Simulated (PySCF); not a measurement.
**Distorted geometries of [Tl(OCH3)2]−**

[Tl(OCH3)2]− (singlet). PySCF 2.14.0, RKS B3LYP, Tl def2-SVP with ECP60, O def2-SVP, C def2-SVP, H def2-SVP; non-relativistic Hamiltonian with scalar-relativistic core potentials where named; density fitting; no spin-orbit coupling. Relaxed geometry:

```xyz
11

Tl    0.0000    0.0000   -0.4915
O     1.7707    0.0693    0.9405
C     1.8954    0.0622    2.2959
H     2.9024   -0.3108    2.6430
H     1.7993    1.0740    2.7837
H     1.1568   -0.5771    2.8474
O    -1.7707   -0.0693    0.9405
C    -1.8954   -0.0622    2.2959
H    -2.9024    0.3108    2.6430
H    -1.7993   -1.0740    2.7837
H    -1.1568    0.5771    2.8474
```

Order these distorted geometries by energy above the relaxed one, lowest first.
A.
```xyz
11

Tl    0.0503   -0.1454   -0.3856
O     1.6750   -0.0620    0.8340
C     1.9706    0.2036    2.3439
H     3.0741   -0.3176    2.3713
H     1.8844    1.3114    2.8847
H     1.1330   -0.6412    2.7426
O    -2.0555    0.0561    0.7006
C    -2.0983    0.1180    2.5289
H    -2.9301    0.1427    2.8310
H    -1.6680   -1.1183    2.6818
H    -1.0355    0.4527    2.9964
```
B.
```xyz
11

Tl    0.0334    0.1102   -0.3316
O     1.7825    0.1447    1.0565
C     1.8472   -0.2063    2.2773
H     2.8999   -0.3542    2.7819
H     1.8236    1.1147    2.9364
H     1.0844   -0.4293    2.9689
O    -1.6940   -0.1663    0.9408
C    -1.7081    0.0159    2.1159
H    -3.1842    0.2717    2.5715
H    -1.6908   -0.9874    2.5549
H    -1.1939    0.4863    2.6572
```
C.
```xyz
11

Tl   -0.0139   -0.1001   -0.3037
O     1.7323    0.1305    0.7501
C     1.6834    0.1118    2.3558
H     2.6344   -0.4631    2.7038
H     2.1000    1.1347    2.6938
H     1.3231   -0.2243    3.1584
O    -1.5982   -0.1317    0.9842
C    -1.8497    0.1101    2.2922
H    -2.7340    0.1767    2.4862
H    -1.9011   -1.3675    2.7836
H    -1.3761    0.6228    2.6254
```

B (5.35 eV), A (6.16 eV), C (9.52 eV).

Which forces (eV/Å) act in the one that lies 9.52 eV up?


```
Tl   -0.06  -0.34  -4.64
O     0.98  -0.29   6.03
C     9.25   4.48  -8.05
H    -0.01   0.35  -1.20
H    -0.92  -0.68  -0.57
H    -6.67  -3.44   5.92
O    -2.49   1.06   1.80
C    -8.73 -24.94 -16.13
H   -11.17   1.41   2.29
H     0.60   2.92   0.52
H    19.23  19.48  14.03
```
Forces carry noise of the integration grid, about 0.01 to 0.03 eV/Å.

Time and hardware: 4 timed runs behind this (inputs of 11 atoms) took 4.6 to 43 s of wall time each, on 2 threads of Arm Neoverse V1. The hosts were shared with other jobs.
